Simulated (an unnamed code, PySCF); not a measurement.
B(F)3(HOMe) (CH4BF3O), SMILES CO.FB(F)F (of its parts, which are bonded in the computed structure), neutral, multiplicity 1. Atoms are numbered in the order given.

```xyz
10

B      0.2052     0.5617    -0.2341
F      1.3345     0.6313    -0.9770
F      0.1888     1.2259     0.9412
F     -0.9596     0.5913    -0.9365
C     -0.9063    -1.5754     0.9135
O      0.2843    -1.0706     0.2816
H     -1.7513    -1.5686     0.2104
H     -1.1095    -0.8907     1.7449
H     -0.7100    -2.5852     1.2980
H      0.5312    -1.6094    -0.4869
```

Coordinates come from a r2SCAN-D4/def2-SVP optimisation. The structure was generated by enumeration; whether it is a known compound was not checked.

Two levels are set side by side: PBE-D3(BJ)/def2-SVP (unnamed code) and r2SCAN-D4/def2-SVP (unnamed code). Each level has its own optimised geometry; the coordinates shown are those of the second. Frequencies come from the Hessian of PySCF at each geometry. Differences are taken from unrounded values.

```json
[
 {"quantity": "mean bond length (Å)", "r2SCAN-D4": "1.276"},
 {"quantity": "bond B1–F2 (Å)", "r2SCAN-D4": "1.354"},
 {"quantity": "bond B1–F3 (Å)", "r2SCAN-D4": "1.350"},
 {"quantity": "bond B1–F4 (Å)", "r2SCAN-D4": "1.360"},
 {"quantity": "bond B1–O6 (Å)", "r2SCAN-D4": "1.714"},
 {"quantity": "bond C5–O6 (Å)", "r2SCAN-D4": "1.439"},
 {"quantity": "bond C5–H7 (Å)", "r2SCAN-D4": "1.099"},
 {"quantity": "bond C5–H8 (Å)", "r2SCAN-D4": "1.096"},
 {"quantity": "bond C5–H9 (Å)", "r2SCAN-D4": "1.098"},
 {"quantity": "bond O6–H10 (Å)", "r2SCAN-D4": "0.970"},
 {"quantity": "highest harmonic wavenumber (cm⁻¹)", "r2SCAN-D4": "3783"},
 {"quantity": "mean harmonic wavenumber (cm⁻¹)", "r2SCAN-D4": "1225"},
 {"quantity": "zero-point energy (kcal/mol)", "r2SCAN-D4": "42.04"}
]
```

What does PBE-D3(BJ) give, and how far is it from r2SCAN-D4? (An estimate is asked for; the answer gives what the named calculation found.)


| quantity | PBE-D3(BJ) | PBE-D3(BJ) minus r2SCAN-D4 |
|---|---|---|
| mean bond length (Å) | 1.286 | 0.010 |
| bond B1–F2 (Å) | 1.363 | 0.010 |
| bond B1–F3 (Å) | 1.356 | 0.006 |
| bond B1–F4 (Å) | 1.367 | 0.007 |
| bond B1–O6 (Å) | 1.747 | 0.034 |
| bond C5–O6 (Å) | 1.442 | 0.003 |
| bond C5–H7 (Å) | 1.108 | 0.008 |
| bond C5–H8 (Å) | 1.104 | 0.008 |
| bond C5–H9 (Å) | 1.107 | 0.009 |
| bond O6–H10 (Å) | 0.978 | 0.008 |
| highest harmonic wavenumber (cm⁻¹) | 3677 | -106 |
| mean harmonic wavenumber (cm⁻¹) | 1190 | -35 |
| zero-point energy (kcal/mol) | 40.82 | -1.22 |
